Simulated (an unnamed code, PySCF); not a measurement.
C₂H₈AlClN₂, singlet, geometry from GFN2-xTB (such geometries of metal compounds can be far from the true shape). Base run: PySCF with CASSCF(2,4)/STO-3G.

PySCF was given this input:
```python
from pyscf import gto, scf, mcscf
import numpy

mol = gto.M(
    atom='''
Al    0.10903626    0.02215179    0.13352927
Cl    0.50394860    1.81887898    0.98050580
N    -1.02577499   -0.12910244   -1.23941141
C    -1.80402514    0.88170086   -1.94504158
H    -1.19614093   -1.04557228   -1.63472195
H    -2.87826250    0.68376676   -1.86951975
H    -1.53569162    0.92428305   -3.00572590
H    -1.60322913    1.85649479   -1.50142781
N     0.91183397   -1.43890997    0.77285311
C     0.82076418   -2.83368016    0.36999260
H     1.55389429   -1.33811361    1.55286531
H     0.45058392   -3.46339451    1.18566454
H     1.79278563   -3.22294436    0.04977082
H     0.12861574   -2.91547305   -0.46518230
''',
    basis='sto-3g',
    verbose=4,
)

mf = scf.RHF(mol)
mf.kernel()
mc = mcscf.CASSCF(mf, 4, 2)
mc.fix_spin_(ss=0.0)
mc.kernel()
occ = numpy.linalg.eigvalsh(mc.fcisolver.make_rdm1(mc.ci, mc.ncas, mc.nelecas))[::-1]
ss = mc.fcisolver.spin_square(mc.ci, mc.ncas, mc.nelecas)[0]
print('natural occupations', occ.round(4), ' <S^2>', round(ss, 4))
```

Programs used: unnamed code, PySCF; a row that names a program was run with it.

Each row names what was changed in the base input (with any setting that the change needs).

| change | ΔE vs base (mEh) | natural occupations | <S^2> of the state |
|---|---|---|---|
| base | 0.000 | 1.98 0.02 0.00 0.00 | 0.00 |
| code = unnamed | -1.179 | - | - |
| active space = 6 electrons, 7 orbitals | ___ | ___ | 0.00 |
| orbitals = fixed (CASCI) | ___ | 2.00 0.00 0.00 0.00 | 0.00 |
| orbitals = fixed (CASCI); correction = SC-NEVPT2 | -211.0 | 2.00 0.00 0.00 0.00 | 0.00 |
| conv_tol = 1e-5 | 0.002 | 1.98 0.02 0.00 0.00 | 0.00 |
| fix_spin_ = off | 0.000 | 1.98 0.02 0.00 0.00 | 0.00 |
| start = MP2 natural orbitals | ___ | ___ | 0.00 |
| code = unnamed; correction = SC-NEVPT2, all electrons | -213.9 | - | - |
| active space = 2 electrons, 2 orbitals | 5.997 | 1.99 0.01 | 0.00 |
| correction = SC-NEVPT2 | -214.2 | 1.98 0.02 0.00 0.00 | 0.00 |

Fill in the missing entries.


- active space = 6 electrons, 7 orbitals, ΔE vs base (mEh): -20.542
- active space = 6 electrons, 7 orbitals, natural occupations: 1.99 1.98 1.98 0.02 0.02 0.01 0.00
- orbitals = fixed (CASCI), ΔE vs base (mEh): 14.466
- start = MP2 natural orbitals, ΔE vs base (mEh): 4.523
- start = MP2 natural orbitals, natural occupations: 1.99 0.01 0.00 0.00

Active orbitals are taken around the Fermi level unless the row says otherwise; CASSCF can end in different local minima, and two programs can end on different orbitals. State-averaged rows give the lowest state.
